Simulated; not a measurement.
Relaxed structures of C$_{2}$H$_{4}$BN, closed shell (PBE0-D4/def2-TZVP; forces vanish, vibrations not checked; lower isomers may exist, and structures with a doubtful reference or unclear bonds are left out; Å). Basis: def2-TZVPP; cores frozen in the correlated methods.

Rank them by CCSD(T) energy, lowest first, and give each one's height above the lowest. Links in brackets join atoms within 1.22 times the sum of their covalent radii (1.1 for two metals). (Judge from chemistry; the value comes from the calculation.)
A.
C₂H₄BN ([CH2][B][CH][NH])
```
8
angstrom
C 0.3327 1.1049 0.3963
B -0.0049 -0.1996 0.0925
C -0.3907 -1.6252 -0.2630
N -1.1296 -1.9729 -1.2466
H -0.0063 1.9579 -0.1830
H -0.0107 -2.4364 0.3694
H 0.9656 1.3494 1.2444
H -1.4432 -1.1636 -1.7866
```
B.
C₂H₄BN ([CH][N][B][CH3])
```
8
angstrom
C 0.7107 1.1285 0.6283
B 0.0227 -0.0707 -0.0113
C -1.0248 -2.2227 -0.9095
N -0.5475 -1.0968 -0.5054
H 0.6550 2.0313 0.0170
H 1.7568 0.9181 0.8645
H 0.2046 1.3399 1.5769
H -1.8022 -2.0225 -1.6808
```
C.
C₂H₄BN ([CH3][B][C][NH])
```
8
angstrom
C 0.7448 1.1451 0.6266
B 0.0949 -0.0760 -0.0055
C -0.5570 -1.1651 -0.5503
N -1.0566 -2.2206 -0.9725
H 0.6663 2.0571 0.0301
H 1.7809 0.9910 0.9370
H 0.1705 1.3282 1.5478
H -1.8437 -2.0597 -1.6132
```

The calculation gives: A (0.00 kcal/mol), B (3.96 kcal/mol), C (8.37 kcal/mol). Heights count from the lowest.

The T1 diagnostic stays at or below 0.018. The restricted Hartree–Fock reference is unstable towards an unrestricted one at one or more of these structures.

For scale, one of the runs: CCSD(T)/def2-TZVPP, 180 basis functions, launched by `dft run in.yaml --threads 2 --pin off --events-out ev --progress --plain --max-ram 4352MiB`. The run took 25 s on 2 CPU threads of an Intel Xeon Platinum 8488C (shared host), with 1.8 GiB of host memory at its peak.
